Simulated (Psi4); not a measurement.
Psi4 was given this input:
```
memory 2 GB

molecule {
0 3
  C     2.40875418   -0.26064206   -0.23201032
  Se    1.01985446    0.63884044    0.78167986
  Se   -1.02004397   -0.60506750   -0.80786586
  C    -2.40809348    0.14289589    0.32330536
  H     3.07404785    0.48926084   -0.65116992
  H     1.94591868   -0.84423107   -1.02483603
  H     2.95997754   -0.91019872    0.44271511
  H    -3.08089474    0.73094318   -0.29492084
  H    -1.94549437    0.76861453    1.08346566
  H    -2.95107589   -0.67619174    0.78729998
}

set basis cc-pvdz
set reference uks

energy('b3lyp')
print_variables()
```

Task: Give the dipole moment at the level B3LYP/cc-pVDZ run with Psi4.

Result: 0.13 D

Task: Predict the total energy from B3LYP/cc-pVDZ.

Result: -4882.6481 Eh

Task: What is the computed number of basis functions (B3LYP/cc-pVDZ)?

Result: 112

Task: What nuclear repulsion energy does B3LYP/cc-pVDZ give?

Result: 486.1268 Eh

Task: What is the computed <S^2> (B3LYP/cc-pVDZ)?

Result: 2.005

The molecule is dimethyl diselenide, set here as a triplet. This is an excited state: its ground state is a closed-shell singlet. The values belong to the triplet solution on which the SCF converged, which isn't shown to be the lowest triplet.
